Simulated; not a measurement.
Several starts with the same atoms were relaxed. Mo(O)2(OH)2, drawn as [O]=[Mo](=[O])([OH])[OH]. Multiplicity 1 throughout.

Atoms are numbered as in this geometry, which each start damages in one way:

```xyz
7

Mo     0.4020     0.0007     0.0613
O      1.4707     0.7687    -0.9221
O      1.2003    -0.7563     1.2814
O     -0.4745    -1.2021    -0.8823
H     -0.7417    -1.9146    -1.4735
O     -0.7054     1.1862     0.7459
H     -1.1513     1.9174     1.1894
```
Charge 0, spin multiplicity 1.

Method: PBE/def2-TZVP with def2 ECPs, restricted as run.

```
                               start  first stationary point                                             final structure  point group  ΔE (kcal/mol)
-  ---------------------------------  ----------------------  ----------------------------------------------------------  -----------  -------------
A  positions of Mo1 and O3 exchanged                 minimum  same bonds; against C: another conformation or arrangement           Cs            0.5
B     all coordinates scaled by 1.25                 minimum                                                  same bonds           C2            0.0
C      bond O4-H5 stretched by 0.5 A                 minimum                                                  same bonds           C2            0.0
```

ΔE is the electronic energy of the final structure above the lowest one found. Bonds are judged by distance (1.2 times the sum of covalent radii, 1.32 for bridging hydrogen, 1.5 where pieces are held stiffly; atoms across a flat four-ring of two O, N, S or halogen bridges, and doubly bridged s-block atoms, are not joined). These are local relaxations, not a global search.
